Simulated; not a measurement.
The beryllium ion Be2+, configuration 1s1 2p1 (not the ground configuration). Calculated with a radial shooting solver on a logarithmic mesh with Libxc functionals: non-relativistic Kohn-Sham, r2SCAN, spin-unpolarised, spherical densities, point nucleus; meta-GGA in the generalised Kohn-Sham scheme.

Unscreened Slater integrals over Kohn-Sham orbitals (eV).

integral,value
"F0(2p,2p)",14.820
"F2(2p,2p)",7.0481
"F0(2p,1s)",20.326
"G1(2p,1s)",2.8903
"F0(1s,1s)",66.165

Derived for the open shells (J is the average intra-shell exchange parameter used in DFT+U). 2p: J = F2/5 = 1.410 eV.

Timing: the calculation behind this took 0.04 s (wall time) on one thread (processor not recorded).
